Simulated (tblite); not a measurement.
C7H8N (doublet state).
Numbering: `[N:1]#[C:2][C@@H:3]1[CH2:4][CH:5]=[C:6][CH2:7][CH2:8]1` (hydrogens: H9 on C3; H10, H11 on C4; H12 on C5; H13, H14 on C7; H15, H16 on C8)

Structure used (GFN2-xTB), in Å, numbered top down from 1:
```xyz
16
C7H8N angstrom
N     -1.8295   -2.8356    0.1323
C     -1.2728   -1.8470    0.2723
C     -0.5638   -0.5988    0.4231
C     -1.2475    0.4910   -0.4152
C     -0.3548    1.7268   -0.4819
C      0.8966    1.6561   -0.1456
C      1.6908    0.5145    0.3101
C      0.9034   -0.7781    0.0041
H     -0.5990   -0.3128    1.4821
H     -1.4245    0.1302   -1.4332
H     -2.2125    0.7578    0.0208
H     -0.8318    2.6294   -0.8307
H      2.6558    0.4805   -0.2016
H      1.8853    0.5993    1.3835
H      0.9457   -0.9838   -1.0672
H      1.3511   -1.6206    0.5357
```

Level: GFN2-xTB in tblite, geometry and Hessian alike; calculated harmonic values, unscaled, isolated species. Against measured fundamentals such values can be off by several per cent, at times by over 20. One conformer, not necessarily the lowest. Open shells enter through the occupations alone, without spin polarisation, and single modes of such species can be off by tens of per cent.

Harmonic wavenumbers (cm⁻¹): 106.1, 141.6, 169.9, 288.7, 349.7, 388.0, 447.5, 528.2, 531.6, 668.5, 752.0, 823.3, 899.9, 928.7, 952.2, 970.8, 1009.9, 1025.1, 1062.5, 1096.5, 1106.5, 1157.6, 1190.0, 1210.4, 1240.3, 1257.3, 1288.7, 1296.5, 1326.4, 1454.6, 1459.4, 1475.2, 1770.8, 2408.4, 2911.5, 2940.3, 2945.4, 2965.4, 2973.7, 2976.3, 2991.9, 3072.5.

A = 4560, B = 1557, C = 1221 MHz; mass 106.066 u (most abundant isotopes); point group C1, symmetry number 1; spin multiplicity 2.

Question: Zero-point energy?

Answer: Half the sum of the wavenumbers: 28280 cm⁻¹ = 80.86 kcal/mol.

Question: What is S at 298.15 K and 1 bar for an ideal gas of classical rigid rotors and harmonic oscillators?

Answer: Translation 39.92, rotation 28.01, vibration 16.16, spin (R ln 2) 1.38: S = 85.5 cal/(mol K).

Question: And Cp and H(298.15 K) − H(0)?

Answer: Cp = 29.54 cal/(mol K), of which vibrations give 21.59 (their classical limit is 42 R = 83.5); H(298.15 K) − H(0) = 5.22 kcal/mol without the zero-point energy, 2.85 from vibrations.

Question: What must be added to the electronic energy to get the Gibbs energy at 298.15 K and 1 bar?

Answer: ZPE + [H(298.15 K) − H(0)] − T·S = 80.86 + 5.22 − 25.48 = 60.60 kcal/mol.

Question: Which modes carry the vibrational entropy at 298.15 K?

Answer: 106.1 cm⁻¹: 3.34; 141.6 cm⁻¹: 2.78; 169.9 cm⁻¹: 2.44; 288.7 cm⁻¹: 1.48; 349.7 cm⁻¹: 1.17; 388.0 cm⁻¹: 1.01 cal/(mol K); the other 36 give 3.94 together.

Question: How do the functions run with temperature in this model?

Answer: 
| T (K) | S (cal/(mol K)) | Cp (cal/(mol K)) | H − H(0) (kcal/mol) | G − H(0) (kcal/mol) | ln q(vib) |
| --- | --- | --- | --- | --- | --- |
| 50 | 55.8 | 9.9 | 0.42 | -2.37 | 0.07 |
| 100 | 63.8 | 13.6 | 1.01 | -5.37 | 0.50 |
| 373.15 | 92.8 | 36.2 | 7.68 | -26.95 | 4.57 |
| 500 | 104.8 | 46.0 | 12.92 | -39.49 | 6.80 |
| 750 | 126.3 | 59.7 | 26.27 | -68.44 | 11.36 |
| 1000 | 144.7 | 68.5 | 42.36 | -102.38 | 15.80 |

q(vib) and H(0) count from the zero-point level.

Question: Blend soft modes into free rotors: weight 1/[1 + (100 cm⁻¹/ν̃)⁴] for the oscillator and the rest for a rotor with moment μB/(μ + B), μ = h/(8π²ν), B = 10⁻⁴⁴ kg m². What vibrational entropy results?

Answer: 15.87 cal/(mol K) in place of 16.16, which changes −T·S at 298.15 K by +0.09 kcal/mol.

Hindered rotation and anharmonicity are outside this model. Other conformers, if any are populated, would add a mixing term that is left out. The structure is chiral; the term R ln 2 for an equal mix with its mirror image is left out.

Timing: the GFN2-xTB harmonic vibrations run behind this (16 atoms in its input) took 0.46 s on one thread of Arm Neoverse V1. The host was shared with other jobs, which can slow a run.
